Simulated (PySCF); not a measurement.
**Trend along the halogens: MH molecules**

r²SCAN with triple-zeta basis sets in PySCF, for the lowest determinant that a PBE0 search found; no spin–orbit coupling. De refers to high-spin ground-configuration atoms. A positive dipole means M(−)H(+).

```
 M         basis  state (unpaired electrons)  Re (Å)  ωe (cm⁻¹)  De (eV)  μ (D)
 F    def2-TZVPP      singlet (closed shell)   0.921       4093     5.96   1.84
Cl  x2c-TZVPPall      singlet (closed shell)   1.279       2973     4.59   1.20
Br    def2-TZVPP      singlet (closed shell)   1.420       2649     4.05   0.95
 I  x2c-TZVPPall      singlet (closed shell)   1.613       2324     3.44   0.52
At  x2c-TZVPPall      singlet (closed shell)   1.697       2177     3.16   0.14
```

Problem. By what factor does the bond length vary along the series?

Solution. At r²SCAN it runs from 0.921 Å (HF) to 1.697 Å (HAt), a factor of 1.84.

The rows differ in basis set, which adds steps of its own.

Down a group the atoms grow and get heavier, so bonds lengthen and wavenumbers fall; this series shows no clear exception.

Spin–orbit coupling is left out, which matters for elements this heavy, above all for dissociation energies.
